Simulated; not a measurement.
Trial structure: H3O4Si (intended: SMILES [O][Si](O)(O)O), all coordinates scaled by 0.88.

```xyz
8

O     -1.0429     0.7680     0.8664
Si    -0.1592     0.1054     0.0108
O     -0.6480    -0.9987    -0.7378
O      0.6903     0.8620    -0.8422
O      0.6051    -0.4049     1.1533
H     -0.7132    -0.9388    -1.5712
H      1.0573     1.5536    -0.5411
H      0.2105    -0.9466     1.6617
```
Charge 0, spin multiplicity 2.

Calculation: PBE0/def2-TZVP, unrestricted as run.

After 17 energy evaluations the energy has fallen by 147.1 kcal/mol and the intended bonds are there. The end point (C1): minimum.

Final geometry:
```xyz
8

O     -1.3578     0.8880     0.9290
Si    -0.1955     0.0928     0.0569
O     -0.9588    -0.9993    -0.8678
O      0.7071     1.0000    -0.9435
O      0.7745    -0.4930     1.2296
H     -0.6332    -1.1147    -1.7620
H      1.2934     1.6527    -0.5586
H      0.3704    -1.0266     1.9163
```

At the end point <S²> = 0.75. Bonds are judged by distance (1.2 times the sum of covalent radii, 1.32 for bridging hydrogen, 1.5 where pieces are held stiffly; atoms across a flat four-ring of two O, N, S or halogen bridges, and doubly bridged s-block atoms, are not joined).
